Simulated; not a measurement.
Charge is removed step by step from the 7s1/2 level of neutral americium, starting from [Rn] 5f7 7s2. Method: Dirac Kohn-Sham, PBEsol, spin-unpolarised, spherical densities, finite nucleus; open shells fill j = l - 1/2 first; Fermi nuclear charge, rms radius 5.9048 fm; computed with a radial shooting solver on a logarithmic mesh with Libxc functionals.

| removed (e) | E - E(0) (eV) | eigenvalue (eV) | E minus straight line (eV) |
|---|---|---|---|
| 0 | 0.000 | -3.897 | 0.000 |
| 0.125 | 0.525 | -4.501 | -0.276 |
| 0.25 | 1.126 | -5.117 | -0.475 |
| 0.375 | 1.805 | -5.743 | -0.597 |
| 0.5 | 2.562 | -6.379 | -0.639 |
| 0.625 | 3.400 | -7.024 | -0.602 |
| 0.75 | 4.318 | -7.677 | -0.484 |
| 0.875 | 5.319 | -8.337 | -0.283 |
| 1 | 6.403 | -9.003 | 0.000 |

Removing the whole electron costs 6.403 eV by Delta-SCF, against 3.897 eV from minus the eigenvalue at the starting occupation. Slater's transition state (half an electron removed) gives 6.379 eV. Integrating minus the eigenvalue over the occupation (Janak's theorem) gives 6.403 eV. The mean slope of the eigenvalue, de/dn, is 5.11 eV per electron. Ionisation energy of Am in the NIST Atomic Spectra Database: 5.974 eV (measured).

Beside tabulated values, note that spin-unpolarised runs miss the spin-polarisation part of the exchange energy of open shells.

Run times: 9 timed runs behind this took 0.27 to 0.29 s of wall time each (median 0.28 s), on one thread of Arm Neoverse N1. The hosts were shared with other jobs.
